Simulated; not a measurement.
A set of 12 reactions (bond dissociation), with CCSD(T)/CBS values in kJ/mol:

| reaction | ΔE |
| --- | --- |
| `B[AsH2]` → `[AsH2]`• + `[BH2]`• | 354.7 |
| `[F][Sn]([F])([Cl])[Br]` → Cl• + `[F][Sn]([F])[Br]`• | 368.2 |
| `C[N](C)[Ga]([OH])[F]` → `[OH][Ga][F]`• + `C[N]C`• | 353.3 |
| `[CH3][SbH][CH2]O` → `[CH2][SbH][CH3]`• + `[OH]`• | 397.0 |
| `[SiH3][GeH3]` → H• + `[SiH2][GeH3]`• | 396.3 |
| `[SiH3][GeH3]` → `[GeH3]`• + `[SiH3]`• | 326.9 |
| `[SiH3][SiH2][SnH3]` → `[SiH2][SiH3]`• + `[SnH3]`• | 295.4 |
| `C[O][Mg][O]C` → `C[O][Mg]`• + `C[O]`• | 428.0 |
| `O=C(O)[CH2][GeH3]` → `[CH2]C(=O)O`• + `[GeH3]`• | 338.6 |
| `[OH][SnH2][Cl]` → `[OH]`• + `[Cl][SnH2]`• | 411.9 |
| `F[SiH2]O[SiH2]F` → F• + `F[SiH2]O[SiH2]`• | 683.3 |
| `[SeH][SiH2]Br` → Br• + `[SiH2][SeH]`• | 413.5 |

Isolated molecules relaxed with PBE0-D4/def2-TZVP; ΔE leaves out vibrations. CCSD(T)/CBS adds triple-zeta CCSD(T) − MP2 to the extrapolated MP2 energy (def2 sets, frozen cores). This one scheme is used for every species, atoms too. Functionals use def2-TZVPP. B3LYP here is the variant with VWN-RPA as its local correlation; programs differ in this. Open shells (•) are unrestricted, without spin–orbit coupling. Spin–orbit coupling would lower the free atoms: a little for Cl, F; clearly for Br. Elements past krypton have def2 core potentials. Bonds to As, Br, Ga, Ge, Mg, Sb, Se, Sn are less sure, by a few kJ/mol each and by 10 to 20 or more in all where they break to atoms, as the def2 sets lack core-valence functions. Scalar relativity is left out up to krypton. Each species was taken in one conformer, which may not be the lowest.

(1) Give the mean, mean absolute and largest difference (level minus CCSD(T)/CBS, kJ/mol) for: PBE-D4, r2SCAN-D4, ωB97X-V, ωB97M-V, PBE, r2SCAN, PBE0, B3LYP, HF/def2-TZVPP, CCSD/def2-TZVPP, CCSD(T)/def2-TZVPP, HF/def2-QZVPP, MP2/CBS(def2), CCSD/CBS(def2). (An estimate is asked.)

The largest T1 diagnostic in the set is 0.019, for `C[O]`• (customary mark 0.045).

CCSD(T)/CBS is a level of theory with its own doubt, and the functionals carry their triple-zeta basis error, so these figures describe this set and don't rank the functionals.

## Answers

(1) The calculation gave: 
| level | mean | mean absolute | largest |
| --- | --- | --- | --- |
| PBE-D4 | -22.3 | 23.7 | -53.2 |
| r2SCAN-D4 | -31.5 | 31.5 | -53.9 |
| ωB97X-V | -10.0 | 10.1 | -29.9 |
| ωB97M-V | -12.2 | 12.2 | -27.9 |
| PBE | -27.7 | 28.3 | -59.3 |
| r2SCAN | -32.9 | 32.9 | -57.0 |
| PBE0 | -29.8 | 29.8 | -55.2 |
| B3LYP | -38.6 | 38.6 | -66.0 |
| HF/def2-TZVPP | -131.6 | 131.6 | -180.5 |
| CCSD/def2-TZVPP | -25.2 | 25.2 | -35.1 |
| CCSD(T)/def2-TZVPP | -16.5 | 16.5 | -28.4 |
| HF/def2-QZVPP | -131.3 | 131.3 | -180.7 |
| MP2/CBS(def2) | 19.6 | 21.1 | 34.5 |
| CCSD/CBS(def2) | -8.7 | 8.7 | -15.1 |

Wall-clock times of runs on species here (2 to 13 atoms): PBE0-D4/def2-TZVPP single point (29 runs), 0.41 to 4.6 s each on 2 to 4 threads, plus one NVIDIA H100 GPU for one of the runs; r2SCAN-D4/def2-TZVPP single point (29 runs), 0.91 to 9 s each on 2 to 4 threads, plus one NVIDIA H100 GPU for one of the runs; wB97X-V/def2-TZVPP single point (29 runs), 0.86 to 14 s each on 2 to 4 threads, plus one NVIDIA H100 GPU for one of the runs; MP2/def2-QZVPP single point (22 runs), 2.8 to 45 s each on 2 to 4 threads, plus one NVIDIA H100 GPU for one of the runs; CCSD(T)/def2-QZVPP single point (7 runs), 2.7 to 88 s each on 2 threads, plus one NVIDIA H100 GPU for 2 of the runs; PBE0-D4/def2-TZVP vibrational analysis (26 runs), 1.7 s to 2.9 min each on 2 to 4 threads. They ran on various AMD EPYC and Arm Neoverse processors (where recorded). Some hosts and some GPUs were shared, so the times are rough. The program was a development build.
